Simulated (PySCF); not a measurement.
These compounds are isomers of formula C₄H₉ClO₂Si.

A. `ClC[SiH]1OCCCO1`
B. `InChI=1S/C4H9ClO2Si/c1-7-2-4(6)8-3-5/h2-3,8H2,1H3`
C. `CO/C=C\[C@@H](Cl)[SiH2]O`

Spectrum 1. ¹H NMR (400 MHz, computed): δ 4.94 (m, 1H), 4.39 (m, 2H), 4.21 (m, 2H), 2.73 (d, 2H), 2.19 (m, 1H), 1.29 (m, 1H). ¹³C{¹H} NMR (computed): δ 67.1 (CH2), 36.0 (CH2), 30.3 (CH2).

Spectrum 2. ¹H NMR (400 MHz, computed): δ 6.14 (d, 1H), 5.06 (m, 1H), 4.90 (m, 1H), 4.66 (m, 1H), 4.53 (m, 1H), 3.83 (s, 3H), 1.83 (br s, 1H). ¹³C{¹H} NMR (computed): δ 153.5 (CH), 112.7 (CH), 60.6 (CH3), 48.7 (CH).

Spectrum 3. ¹H NMR (400 MHz, computed): δ 4.20 (t, 2H), 3.76 (s, 3H), 3.75 (s, 2H), 3.29 (t, 2H). ¹³C{¹H} NMR (computed): δ 248.8 (C), 86.3 (CH2), 60.6 (CH3), 31.5 (CH2).

Theory: geometry: GFN2-xTB, NMR shieldings at PBE0/pcSseg-1/GIAO, in PySCF (one conformer, isolated molecule, fast rotation and ring inversion assumed for equivalent nuclei, non-relativistic).

Referencing at the same level of theory: ¹H (31.72 ppm) and ¹³C (186.93 ppm) against TMS. Where no couplings were computed, multiplicities follow the n + 1 count of equivalent neighbours, and m marks all less simple cases (inequivalent or close neighbours, rings, F or P nearby). Shifts are as computed. Against solution values, carbons near 30 ppm lie about +3 ppm off and those near 130 ppm about +5 ppm; carbons on Cl a further +6 ppm. Of 1211 compounds with measured shifts, 218 miss one by over three times the rms of a fit or turn the order of signals round; such compounds aren't used in these exercises. Carbons bonded to Cl come out too deshielded. OH and NH positions are gas-phase values without hydrogen bonding to other molecules.

Question: Which spectrum belongs to which compound?

Answer: 1–A, 2–C, 3–B.

- Spectrum 1 (A): 3 ¹³C signals; δC 67.1 is an sp3 CH2 bonded to O; δC 36.0 is an sp3 CH2 in a ring.
- Spectrum 2 (C): 4 ¹³C signals; δC 153.5 is an alkene carbon bearing oxygen; δC 112.7 is a β carbon of an enol-ether or enamine type C=C.
- Spectrum 3 (B): 4 ¹³C signals; δC 86.3 is an sp3 CH2 bonded to O, α to a carbonyl; δC 60.6 is a methyl carbon bonded to O.

Time and hardware: 3 timed runs behind this (PBE0/pcSseg-1 NMR shielding; inputs of 17 atoms) needed 33 to 53 s of wall time each, on one thread of Arm Neoverse N1 or Arm Neoverse V1. The hosts were shared with other jobs.
